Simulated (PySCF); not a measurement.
This PySCF input asks for the NMR shieldings of SMILES [SiH3][SiH2]O[SiH2]BC1CC1, C3H13BOSi3; the geometry comes from GFN2-xTB.

```python
import basis_set_exchange as bse
import numpy as np
from pyscf import gto, dft
from pyscf.prop import nmr

atoms = """
Si    2.316606    1.332850    0.515946
Si    2.286159   -0.870650    1.182690
O     1.414079   -1.750331    0.144462
Si    0.299382   -2.113186   -0.999787
B    -1.231566   -0.897681   -0.884529
C    -1.340237    0.159360    0.225026
C    -1.858260    1.556858   -0.112790
C    -2.692984    0.663187    0.715152
H     1.674537    1.588389   -0.782217
H     1.627576    2.226296    1.461449
H     3.675778    1.876315    0.406375
H     1.647602   -1.081000    2.492292
H     3.598049   -1.527571    1.207186
H     0.044629   -3.541478   -0.739617
H     1.080636   -2.060183   -2.252272
H    -2.099678   -0.943324   -1.676474
H    -0.575914    0.172138    0.998344
H    -1.349805    2.387846    0.352430
H    -2.159754    1.743816   -1.132242
H    -2.788156    0.864461    1.771658
H    -3.577598    0.230829    0.272284
"""
names = dict.fromkeys(["Si", "O", "B", "C", "H"], "pcSseg-1")
basis = {el: gto.basis.parse(bse.get_basis(n, elements=[el], fmt="nwchem")) for el, n in names.items()}
mol = gto.M(atom=atoms, basis=basis, charge=0, verbose=0)
mf = dft.RKS(mol, xc="PBE0")
mf.grids.level = 2
mf.grids.alignment = dft.numint.BLKSIZE   # the property module wants whole blocks of grid points
mf.conv_tol = 1e-9
mf.kernel()

calc = nmr.RKS(mf)   # GIAO
C = mf.mo_coeff
Co = C[:, mf.mo_occ > 0]
resp = mf.gen_response(singlet=True, hermi=2)
def vind(x):   # induced exchange potential for any number of trial vectors
    d = np.einsum("pi,xij,qj->xpq", C, 2 * x.reshape(-1, C.shape[1], Co.shape[1]), Co, optimize=True)
    return np.einsum("xpq,pi,qj->xij", resp(d - d.transpose(0, 2, 1)), C, Co, optimize=True).ravel()
mo1, _ = nmr.rhf.solve_mo1(calc, with_cphf=vind)
sigma = calc.kernel(mo1)
for i, s in enumerate(sigma):   # ppm
    w = np.linalg.eigvalsh((s + s.T) / 2)
    print("%2d %-2s iso %8.1f  s11 %8.1f  s22 %8.1f  s33 %8.1f" % (i, mol.atom_pure_symbol(i), w.mean(), *w))
```

Q: What are the results?

A: 
```
 0 Si iso    472.1  s11    456.6  s22    476.1  s33    483.5
 1 Si iso    382.8  s11    324.0  s22    355.7  s33    468.6
 2 O  iso    352.5  s11    244.6  s22    405.6  s33    407.3
 3 Si iso    381.9  s11    294.7  s22    369.8  s33    481.2
 4 B  iso     -5.4  s11   -111.6  s22    -27.7  s33    122.9
 5 C  iso    159.7  s11     95.2  s22    184.9  s33    198.9
 6 C  iso    168.9  s11    143.2  s22    177.4  s33    186.0
 7 C  iso    167.4  s11    141.3  s22    175.0  s33    185.8
 8 H  iso     28.2  s11     25.1  s22     27.9  s33     31.7
 9 H  iso     28.4  s11     25.0  s22     27.4  s33     32.8
10 H  iso     28.4  s11     24.9  s22     25.7  s33     34.6
11 H  iso     25.9  s11     23.2  s22     24.1  s33     30.3
12 H  iso     26.0  s11     22.0  s22     24.7  s33     31.3
13 H  iso     26.1  s11     22.2  s22     24.7  s33     31.4
14 H  iso     26.1  s11     22.3  s22     24.7  s33     31.4
15 H  iso     23.3  s11     13.4  s22     28.1  s33     28.4
16 H  iso     29.9  s11     24.3  s22     27.2  s33     38.3
17 H  iso     30.2  s11     24.8  s22     27.6  s33     38.1
18 H  iso     30.4  s11     25.1  s22     26.8  s33     39.3
19 H  iso     30.1  s11     24.4  s22     27.2  s33     38.6
20 H  iso     30.4  s11     24.5  s22     26.9  s33     39.7
```

These numbers come from an equivalent density-fitted implementation of the same equations, which agrees with the script to about 0.01 ppm for H and up to a few tenths of a ppm for heavy atoms, so last digits may differ.

Size and cost of the density-fitted run: 222 basis functions, 110 s wall time on 1 thread of an Arm Neoverse V1, shared host; peak memory 1.1 GiB.
